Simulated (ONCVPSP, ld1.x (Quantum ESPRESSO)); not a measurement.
**Pseudopotentials across the periodic table**

Generated with ld1.x 7.5 (TM, RRKJ, ultrasoft, PAW), atompaw 4.2 or ONCVPSP 4.0.1. The cutoff is in Ry: for ld1.x and atompaw files where the sum of valence levels is converged to 10 mRy in a Bessel basis, for ONCV files where the hardest occupied wave has 1 mHa per electron of residual kinetic energy. The error is the largest all-electron minus pseudo excitation energy over each file’s own test configurations (ionisations up to +4, promotions, holes and added fractions of an electron), all of which were solved. The labels leave out finer settings (local radius, basis sizes, second energies), which also bear on the numbers. Spin-polarised tests are not counted. The rows are a selection from randomly drawn settings: files with unsolved tests, undetermined cutoffs or missed reference levels are left out.

A true bound ghost makes a file unfit for plane-wave use even where its test errors are small: the radial tests pick states by their node count and pass the ghost by.

| element | potential | cutoff (Ry) | largest error (meV) | bound ghosts |
| --- | --- | --- | --- | --- |
| C | TM, PBE, scalar-relativistic, rc 1.35/2.10 (sp), local smoothed, core correction no, reference 2s2 2p2 | 30 | +717 | none |
| O | ONCV, LDA (Perdew-Wang 92), scalar-relativistic, rc 0.65/1.95 (sp), local smoothed, core correction yes, reference 2s2 2p4, qcut 10.1/6.7, projectors 2/2 | 83 | +2748 | none |
| Gd | ONCV, PBE, scalar-relativistic, rc 2.20/2.00/0.95/0.85 (spdf), local smoothed, core correction yes, reference 4d10 4f6.5 5s2 5p6 5d1.5 6s2, qcut 5/5.6/16.9/16.4, projectors 3/3/3/2 | 321 | +29 | s |
| Hf | ONCV, PBE, scalar-relativistic, rc 2.00/1.70/1.95 (spd), local smoothed, core correction no, reference 5s2 5p6 5d2 6s1.5, qcut 7.1/7.6/4.4, projectors 3/3/2 | 45 | -162 | none |
| U | ONCV, PBE, scalar-relativistic, rc 3.75/3.20/3.15/1.75 (spdf), local smoothed, core correction yes, reference 5f3 6p6 6d1 7s1 7p1, qcut 1.7/5.2/3.1/10.6, projectors 2/2/2/2 | 80 | -15 | s |

(1) Fill in the row for U: ONCV, PBE, fully relativistic, rc 2.60/3.15/1.65/1.50 (spdf), local smoothed, core correction yes, reference 5d10 5f3 6s2 6p6 6d1 7s1.5, qcut 5.4/4.2/8.1/12.6, projectors 2/1/2/2.

(2) Fill in the row for Te: ONCV, PBEsol, scalar-relativistic, rc 1.50/2.20/1.15 (spd), local smoothed, core correction yes, reference 4d10 5s2 5p4, qcut 4.1/3.4/11, projectors 3/2/1.

(3) Fill in the row for Ag: ONCV, PBE, scalar-relativistic, rc 1.65/1.05/1.05 (spd), local d, core correction yes, reference 4s2 4p6 4d10 5s1, qcut 6.8/6.3/14.2, projectors 2/2/0.

Answers

(1) cutoff 107 Ry, largest error +397 meV, bound ghosts: none.

(2) cutoff 101 Ry, largest error -27 meV, bound ghosts: s, p.

(3) cutoff 326 Ry, largest error -40 meV, bound ghosts: none.

Cost: 8 timed runs behind this took 2.2 to 17 s of wall time each (median 7 s), on one thread (processor not recorded).
